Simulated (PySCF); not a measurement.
Method: PBE-D3(BJ)/def2-TZVP // PBE0-D3(BJ)/def2-TZVP in PySCF. Isolated molecules, 0 K electronic values unless said otherwise. Excitations are Tamm–Dancoff values on a coarser integration grid. The basis has no diffuse functions, so Rydberg states are missing or too high.

Reference species (SMILES): `CB(C)C` (neutral, multiplicity 1).

```yaml
T1 excitation (TDA): 5.57 eV
brightest of the four lowest singlets (TDA): 7.30 eV
LUMO: -1.16 eV
HOMO: -7.10 eV
```

Changed species: `B(C)(C)[SiH3]` (1 of 3 CH3 replaced by SiH3; the reference has 0 of 3 CH3 replaced by SiH3).

Problem. What does the change do to the T1 excitation (TDA), brightest of the four lowest singlets (TDA), LUMO and HOMO?

Solution. the T1 excitation (TDA) decreases by 1.96 eV, to 3.61 eV; the brightest of the four lowest singlets (TDA) decreases by 1.11 eV, to 6.19 eV; the LUMO drops by 1.12 eV, to -2.28 eV; the HOMO rises by 0.70 eV, to -6.40 eV.
